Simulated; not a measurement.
Correlation energies from several functionals, in hartree. Species: Be [He] 2s2; Sr [Kr] 5s2. All-electron calculation, non-relativistic Kohn-Sham, PBE, spin-polarised, spherical densities, point nucleus. Program: a radial shooting solver on a logarithmic mesh with Libxc functionals. Every spin shell is full or empty, so the densities are truly spherical. Functionals are evaluated on that one density, not self-consistently.

| functional | Be | Sr |
|---|---|---|
| PW92 | -0.22437 | -3.4411 |
| Wigner | -0.18369 | -1.9973 |
| PBE | -0.085423 | -1.8487 |
| LYP | -0.095138 | -1.8350 |
| AM05 | -0.19651 | -3.1806 |
| OP (B88) | -0.099795 | -1.7662 |
| TPSS | -0.086894 | -1.8531 |
| revTPSS | -0.092460 | -1.8827 |
| SCAN | -0.083414 | -1.8560 |
| r2SCAN | -0.083600 | -1.8716 |
| B95 | -0.092817 | -2.2314 |

Run times: of two timed runs behind this, the shorter took 0.08 s of wall time and the longer 0.18 s, on one thread of Arm Neoverse V2. The hosts were shared with other jobs, which can slow a run.
